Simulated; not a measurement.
Reactions of `C=[C](C)[AlH2]`.

Computed with an electronic-structure code on PBE0-D4/def2-TZVP structures; ΔE is electronic, products minus reactants. CCSD(T)/CBS adds triple-zeta CCSD(T) − MP2 to the extrapolated MP2 energy (def2 sets, frozen cores). This one scheme is used for every species. DFT in def2-TZVPP. B3LYP here is the variant with VWN-RPA as its local correlation; programs differ in this. Each species was taken in one conformer, which may not be the lowest.

```csv
reaction,r2SCAN-D4 (eV),MP2/CBS(def2) (eV),PBE-D4 (eV),B3LYP-D4 (eV),CCSD(T)/CBS(def2) (eV)
`C=[C](C)[AlH2]` + `N[SiH2][SiH3]` → `[AlH2][NH][SiH2][SiH3]` + `C=CC`,-1.14,-1.14,-1.07,-1.13,-1.14
`C=[C](C)[AlH2]` + `CB(N)N` → `CNB(C)N` + `C=[CH][AlH2]`,0.46,0.49,0.46,0.43,0.44
`C=[C](C)[AlH2]` + `C=C[SiH3]` → `C=C[SiH2][AlH2]` + `C=CC`,-0.02,0.11,-0.10,0.02,0.02
`C=[C](C)[AlH2]` + `OC[SiH2][SiH3]` → `[AlH2][O]C[SiH2][SiH3]` + `C=CC`,-1.46,-1.47,-1.36,-1.50,-1.45
`C=[C](C)[AlH2]` + `c1cnoc1` → `Cc1ccon1` + `C=[CH][AlH2]`,-0.15,-0.14,-0.13,-0.16,-0.16
`C=[C](C)[AlH2]` + `NC#C[SiH3]` → `[AlH2][NH]C#C[SiH3]` + `C=CC`,-1.13,-1.15,-1.06,-1.14,-1.14
`C=[C](C)[AlH2]` + `CCCCC` → `C=C(C)C(CC)CC` + `[AlH3]`,0.30,0.20,0.30,0.29,0.24
```

Largest T1 diagnostic: 0.016, for `c1cnoc1`.

Wall times of runs on species here (4 to 24 atoms): PBE-D4/def2-TZVPP single point (18 runs), 0.4 to 6.5 s each on 2 to 4 threads, plus one NVIDIA H100 GPU for 2 of the runs; PBE0-D4/def2-TZVP vibrational analysis (11 runs), 6 s to 3.4 min each on 2 to 4 threads. They ran on various AMD EPYC and Arm Neoverse processors (where recorded). Some hosts and some GPUs were shared, and the program was a development build.
